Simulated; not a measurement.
Results of a calculation; reference values are marked as such.
Ag I, configuration [Kr] 4d10 5s1. Level of theory: Dirac Kohn-Sham, B86b exchange with PBE correlation, spin-unpolarised, spherical densities, finite nucleus; Fermi nuclear charge, rms radius 4.5454 fm (a radial shooting solver on a logarithmic mesh with Libxc functionals).

Radial electron density D(r) = 4 pi r^2 rho(r):

| r (bohr) | D(r) (e/bohr) |
|---|---|
| 0.003697 | 11.35 |
| 0.004304 | 14.26 |
| 0.005051 | 17.96 |
| 0.00588 | 22.11 |
| 0.0069 | 27.13 |
| 0.008033 | 32.47 |
| 0.009352 | 38.20 |
| 0.01097 | 44.37 |
| 0.01278 | 49.98 |
| 0.01487 | 54.87 |
| 0.01745 | 58.68 |
| 0.02032 | 60.59 |
| 0.02384 | 60.54 |
| 0.02776 | 58.72 |
| 0.03232 | 55.88 |
| 0.03792 | 53.09 |
| 0.04415 | 52.11 |
| 0.05181 | 54.16 |
| 0.06031 | 59.29 |
| 0.07021 | 66.38 |
| 0.0824 | 73.20 |
| 0.09592 | 75.99 |
| 0.1117 | 73.31 |
| 0.131 | 65.35 |
| 0.1526 | 56.57 |
| 0.179 | 51.12 |
| 0.2084 | 52.13 |
| 0.2426 | 57.24 |
| 0.2847 | 61.03 |
| 0.3315 | 57.74 |
| 0.3859 | 46.97 |
| 0.4528 | 32.31 |
| 0.5272 | 21.48 |
| 0.6186 | 16.84 |
| 0.7202 | 17.37 |
| 0.8384 | 18.75 |
| 0.9839 | 18.01 |
| 1.145 | 14.94 |
| 1.344 | 10.69 |
| 1.565 | 7.087 |
| 1.822 | 4.462 |
| 2.138 | 2.682 |
| 2.489 | 1.642 |
| 2.897 | 0.9920 |
| 3.4 | 0.5639 |
| 3.958 | 0.3116 |
| 4.645 | 0.1529 |
| 5.407 | 0.06966 |
| 6.295 | 0.02766 |
| 7.387 | 0.008691 |
| 8.6 | 0.002340 |
| 10.01 | 0.0004942 |

D(r) has 4 maxima, at r = 0.0218, 0.0967, 0.289, 0.873 bohr, and minima at 0.0434, 0.188, 0.649 bohr, inside which lie 2.04, 11.15, 29.06 electrons.

The calculation behind this needed 0.19 s on one thread of Arm Neoverse N1. The host was shared with other jobs.
